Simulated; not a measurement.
AlMe2Cl (C₂H₆AlCl): single points at one geometry.

```yaml
crystal:
  periodic: [false, false, false]
  atoms:
    - {symbol: Al, position_ang: [-0.320995, -0.548957, -0.001108]}
    - {symbol: C, position_ang: [1.634524, -0.639120, -0.001824]}
    - {symbol: H, position_ang: [2.046122, -0.188134, 0.927157]}
    - {symbol: H, position_ang: [2.058061, -0.056379, -0.848056]}
    - {symbol: H, position_ang: [2.013798, -1.677834, -0.073600]}
    - {symbol: C, position_ang: [-1.357700, 1.111603, 0.005474]}
    - {symbol: H, position_ang: [-1.195662, 1.674739, -0.939313]}
    - {symbol: H, position_ang: [-1.032286, 1.781362, 0.830294]}
    - {symbol: H, position_ang: [-2.446312, 0.933919, 0.112018]}
    - {symbol: Cl, position_ang: [-1.399560, -2.391199, -0.011031]}
basis:
  gaussian: {orbitals: def2-TZVP, initial_orbitals: start.molden}
hamiltonian: {xc: r2scan, dispersion: d4}
scf: {omitted_lower_state_checks: [starts]}
output: {forces: true, orbitals: {seedname: orbitals}}
```

The file start.molden holds the orbitals of an earlier run on this structure, at another level or in another basis.

```sh
$ dft run in.yaml --threads 4 --pin off --events-out ev --progress --plain --max-ram 3916MiB
```

It prints (some lines left out):

```
Functional definition: r2SCAN
  name "r2SCAN"
  cite "Furness, Kaplan, Ning, Perdew & Sun, J. Phys. Chem. Lett. 11, 8208 (2020) doi:10.1021/acs.jpclett.0c02405"
  cite "Furness, Kaplan, Ning, Perdew & Sun, J. Phys. Chem. Lett. 11, 9248 (2020) doi:10.1021/acs.jpclett.0c03077"
  parent r2scan
  parameter k0 = 0.174
  parameter k1 = 0.065
  parameter a1 = 4.9479
  exchange = r2scan_x(k0 = k0, k1 = k1, a1 = a1)
  correlation = r2scan_c
these checks for a lower state are left out or cut short: starts
1139 factors; their error is unknown
mean field evaluation 1: about -21292.4720 eV, gradient 7.6e0 eV
mean field evaluation 2: about -21292.5014 eV, gradient 4.7e-2 eV
mean field evaluation 4: about -21292.4838 eV, gradient 1.8e-4 eV
mean field -21292.48383070 eV, -782.4843482142 hartree, gradient 1.8e-5 eV, S^2 0.000000; 0 other end points of the search recorded, 0 dependent functions left out
the calculation of the forces begins
reference -21292.48384341 eV, -782.4843486815 hartree; 24, 24 occupied and 148, 148 virtual orbitals, 1139 factors
Total energy: -21292.52872250 eV, -782.4859979576 hartree
Atom 0 at    -0.320995    -0.548957    -0.001108 Å, force    -0.041286    -0.070159     0.000391 eV/Å
Atom 1 at     1.634524    -0.639120    -0.001824 Å, force     0.252250    -0.006481     0.000198 eV/Å
Atom 2 at     2.046122    -0.188134     0.927157 Å, force    -0.163502    -0.208279    -0.435652 eV/Å
Atom 3 at     2.058061    -0.056379    -0.848056 Å, force    -0.172077    -0.270136     0.401356 eV/Å
Atom 4 at     2.013798    -1.677834    -0.073600 Å, force    -0.164038     0.502856     0.035183 eV/Å
Atom 5 at    -1.357700     1.111603     0.005474 Å, force    -0.129926     0.216186     0.000342 eV/Å
Atom 6 at    -1.195662     1.674739    -0.939313 Å, force    -0.087390    -0.236454     0.441742 eV/Å
Atom 7 at    -1.032286     1.781362     0.830294 Å, force    -0.163148    -0.290191    -0.392458 eV/Å
Atom 8 at    -2.446312     0.933919     0.112018 Å, force     0.517215     0.103288    -0.052061 eV/Å
Atom 9 at    -1.399560    -2.391199    -0.011031 Å, force     0.151901     0.259369     0.000960 eV/Å
Dipole moment:     0.221688     0.378656     0.001767 e Å
Checks for a lower state left out: starts
```

Run time 3.4 s (4 threads of Arm Neoverse V1 on a shared host).

The first input with `hamiltonian: {xc: {name: LC-wPBE}}`, `output: {orbitals: {seedname: orbitals}}` (abridged; 1.7 s):

```
Functional definition: LC-wPBE
mean field -21288.45736143 eV, -782.3363781978 hartree, gradient 2.2e-5 eV, S^2 0.000000
Total energy: -21288.45736144 eV, -782.3363781981 hartree
Checks for a lower state left out: starts
```

As the first input, with `gaussian: {orbitals: 6-31G}`, `hamiltonian: {xc: hf}`, `output: {orbitals: {seedname: orbitals}}` (abridged; 0.25 s):

```
Functional definition: HF
mean field -21242.15812005 eV, -780.6349124599 hartree, gradient 5.3e-5 eV, S^2 0.000000
Total energy: -21242.15812005 eV, -780.6349124599 hartree
Checks for a lower state left out: starts
```

The first input with `hamiltonian: {xc: {name: wB97X-V}}`, `output: {orbitals: {seedname: orbitals}}` (abridged; 5.5 s):

```
Functional definition: wB97X-V
mean field -21291.85589944 eV, -782.4612721660 hartree, gradient 1.7e-5 eV, S^2 0.000000
Total energy: -21291.85589731 eV, -782.4612720879 hartree
Checks for a lower state left out: starts
```

The first input with `correlation: {method: mp2}`, `output: {orbitals: {seedname: orbitals}}` and without the key `hamiltonian` (abridged; 1.4 s):

```
Functional definition: HF
mean field -21246.29690818 eV, -780.7870101184 hartree, gradient 9.4e-6 eV, S^2 0.000000
12 core orbitals not correlated: weight in the atoms' cores, before any rotation towards them, 1.000 or more for the frozen orbitals, at most 0.000 for the correlated occupied ones
second order -16.44937037 eV of doubles, -0.00000000 eV of singles
Total energy: -21262.74627855 eV, -781.3915133297 hartree
Checks for a lower state left out: starts
```

As the first input, with `gaussian: {orbitals: def2-SVP, initial_orbitals: start.molden}`, `hamiltonian: {xc: pbe, dispersion: d4}`, `output: {orbitals: {seedname: orbitals}}` (abridged; 0.8 s):

```
Functional definition: PBE
mean field -21274.15016435 eV, -781.8105984030 hartree, gradient 9.9e-6 eV, S^2 0.000000
Total energy: -21274.32669394 eV, -781.8170857457 hartree
Checks for a lower state left out: starts
```

First input, but with `gaussian: {orbitals: def2-TZVPP, initial_orbitals: start.molden}`, `correlation: {method: ccsd_t}`, `output: {orbitals: {seedname: orbitals}}` and without the key `hamiltonian` (abridged; 3.6 min):

```
Functional definition: HF
mean field -21246.36009484 eV, -780.7893321851 hartree, gradient 7.2e-6 eV, S^2 0.000000
12 core orbitals not correlated: weight in the atoms' cores, before any rotation towards them, 1.000 or more for the frozen orbitals, at most 0.000 for the correlated occupied ones
second order -17.00133650 eV of doubles, -0.00000000 eV of singles
cycle   1  -17.92845191 eV  change   -9.3e-1 eV  update   7.7e-2
cycle   2  -18.32385005 eV  change   -4.0e-1 eV  update   2.2e-2
cycle   3  -18.37787555 eV  change   -5.4e-2 eV  update   8.7e-3
cycle   4  -18.37467381 eV  change    3.2e-3 eV  update   2.2e-3
cycle   5  -18.37412715 eV  change    5.5e-4 eV  update   8.2e-4
cycle   6  -18.37405059 eV  change    7.7e-5 eV  update   2.3e-4
cycle   7  -18.37401029 eV  change    4.0e-5 eV  update   7.5e-5
cycle   8  -18.37402316 eV  change   -1.3e-5 eV  update   2.7e-5
perturbative correction -0.71738731 eV, -0.0263634976 hartree
Total energy: -21265.45150531 eV, -781.4909285796 hartree
Checks for a lower state left out: starts
```

Geometry: PBE-D4/def2-SVP.

LC-ωPBE has ω = 0.4 bohr⁻¹. Correlated methods freeze 12 core orbitals.
